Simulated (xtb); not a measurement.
Input for xtb:
```
$ xtb mol.xyz --gfn 2 --opt --json

# file mol.xyz
5

F     -0.82989424    -0.67732027    -1.05912960
C     -0.27652506    -0.05971855     0.01179399
F     -0.81802327     1.24277183    -0.02950233
F     -0.77435762    -0.69033013     1.04512765
Cl     1.49108380     0.04960074    -0.20051811
```

### Question
What does this run give for the HOMO-LUMO gap, dipole moment, total energy at the end of the optimisation?

### Answer

```yaml
HOMO-LUMO gap: 7.16 eV
dipole_moment: 1.07 D
total_energy_at_the_end_of_the_optimisation: -20.8814 Eh
```
